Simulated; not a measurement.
Values are calculated unless marked as measured or tabulated.
Exchange energies: the exact (Fock) value of the Kohn-Sham orbitals and density-functional approximations, as 100 (|E| - |E exact|)/|E exact|, negative where the magnitude is too small. Species: Al+ [Ne] 3s2; Br2+ [Ar] 3d10 4s2 4p3; Lu3+ [Xe] 4f14. Code: a radial shooting solver on a logarithmic mesh with Libxc functionals. Model: non-relativistic Kohn-Sham, LDA (Slater exchange, Perdew-Wang correlation), spin-polarised, spherical densities, point nucleus. Every spin shell is full or empty, so the densities are truly spherical. Functionals are evaluated on that one density, not self-consistently.

functional,Al+,Br2+,Lu3+
exact (hartree),-17.8134,-88.9255,-281.893
LDA,-8.38,-5.55,-3.82
B88,+0.14,+0.13,+0.29
PW86,+0.77,+0.11,-0.12
OPTX,+0.05,+0.92,+1.97
SOGGA,-3.60,-2.51,-1.69
G96,+0.18,+0.39,+0.68
EV93,+1.75,+0.09,-0.25
APBE,+0.81,+0.49,+0.49
TPSS,+0.40,-0.04,-0.18

Cost: 3 timed runs behind this took 0.12 to 0.3 s of wall time each, on one thread (processor not recorded).
